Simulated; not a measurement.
Consider the redistribution: `N=[C](N)[InH2]` + `CCO[SiH2]C` → `CC[O][InH2]` + `C[SiH2]C(=N)N`.

Computed with an electronic-structure code on PBE0-D4/def2-TZVP structures; ΔE is electronic, products minus reactants. CBS: MP2 limit from def2 TZ/QZ plus the TZ coupled-cluster correction, frozen cores. Functionals use def2-TZVPP. B3LYP here is the variant with VWN-RPA as its local correlation; programs differ in this. def2 core potentials past Kr. For In outer-core shells are correlated without core-valence functions, which leaves a few kJ/mol of doubt a bond. Each species was taken in one conformer, which may not be the lowest.

`N=[C](N)[InH2]`:

```xyz
9

N    -0.687    0.871    1.352
C    -0.255    0.012    0.512
N    -0.356   -1.318    0.811
In    0.567    0.549   -1.443
H    -0.614    1.819    0.999
H    -0.618   -1.551    1.759
H     0.213   -1.983    0.322
H     1.309   -0.622   -2.476
H     0.443    2.223   -1.837
```

`CCO[SiH2]C`:

```xyz
15

C    -2.105    0.911    0.587
C    -0.649    1.135    0.932
O     0.138   -0.006    0.655
Si    0.868   -0.288   -0.792
C     1.946   -1.784   -0.587
H    -2.497    0.050    1.132
H    -2.698    1.790    0.855
H    -2.233    0.727   -0.482
H    -0.543    1.345    2.000
H    -0.259    2.009    0.392
H    -0.140   -0.516   -1.869
H     1.663    0.914   -1.183
H     2.703   -1.615    0.183
H     1.350   -2.652   -0.297
H     2.456   -2.019   -1.525
```

`CC[O][InH2]`:

Cartesian coordinates in Å:
```
C -0.541 1.102 -0.473
C 0.875 0.565 -0.498
O 1.066 -0.655 0.154
In -0.218 -1.871 1.058
H -0.887 1.260 0.553
H -0.595 2.061 -0.996
H -1.237 0.415 -0.963
H 1.197 0.459 -1.545
H 1.545 1.310 -0.044
H 0.669 -3.198 1.661
H -1.874 -1.447 1.093
```

`C[SiH2]C(=N)N`:

Z-matrix (Å, degrees):
```
C
Si 1 1.858
H 1 1.092 2 108.8
H 1 1.092 2 111.4 3 120.4
H 1 1.092 2 110.7 3 -118.5
C 2 1.901 1 109.8 3 52.4
H 2 1.488 1 111.9 3 -67.4
H 2 1.495 1 112.0 3 172.3
N 6 1.368 2 118.2 1 150.6
N 6 1.278 2 115.1 1 -33.1
H 9 1.008 6 119.4 2 -173.5
H 9 1.005 6 119.3 2 -19.7
H 10 1.024 6 112.4 2 -177.8
```

Task: Is it downhill or uphill in electronic energy at CCSD(T)/CBS, and by how much? (Best estimate.)

Result: the program gave: Uphill: ΔE = +11.8 kcal/mol.

Task: What do these levels give: PBE0-D4, B3LYP-D4, ωB97X-V, PBE, r2SCAN, B3LYP, HF/def2-TZVPP, SCS-MP2/def2-TZVPP, CCSD/def2-TZVPP, MP2/def2-QZVPP, HF/CBS(def2), CCSD/CBS(def2)? (Best estimate.)

Result: The calculation gave: PBE0-D4 11.8, B3LYP-D4 12.2, ωB97X-V 12.3, PBE 10.3, r2SCAN 11.5, B3LYP 12.9, HF/def2-TZVPP 16.2, SCS-MP2/def2-TZVPP 13.4, CCSD/def2-TZVPP 13.6, MP2/def2-QZVPP 12.7, HF/CBS(def2) 16.3, CCSD/CBS(def2) 12.5 kcal/mol.

Largest T1 diagnostic among the species: 0.016.

In def2-TZVPP, CCSD(T) changes the Hartree–Fock value by −3.4 kcal/mol (the triples alone add −0.7 kcal/mol) and MP2 changes it by −2.9 kcal/mol. From PBE to PBE0 (25 % exact exchange), in def2-TZVPP and without D4, ΔE moves by +1.9 kcal/mol.

Wall times of runs on species here (9 to 15 atoms): PBE0-D4/def2-TZVPP single point (4 runs), 3.1 to 6.5 s each on 2 to 4 threads, plus one NVIDIA H100 GPU for one of the runs; B3LYP-D4/def2-TZVPP single point (4 runs), 5.5 to 9.5 s each on 2 to 4 threads, plus one NVIDIA H100 GPU for one of the runs; wB97X-V/def2-TZVPP single point (4 runs), 7 to 12 s each on 2 to 4 threads, plus one NVIDIA H100 GPU for one of the runs; PBE0-D4/def2-TZVP relaxation (4 runs), 28 to 97 s each on 2 to 4 threads, plus one NVIDIA H100 GPU for one of the runs; CCSD(T)/def2-TZVPP single point (4 runs), 8.5 s to 3.7 min each on 2 to 4 threads, plus one NVIDIA H100 GPU for 2 of the runs; PBE0-D4/def2-TZVP vibrational analysis (2 runs), 3 to 5.3 min each on 2 threads. They ran on AMD EPYC 7R13 or Arm Neoverse V1 (where recorded). Some hosts and some GPUs were shared, and the program was a development build.
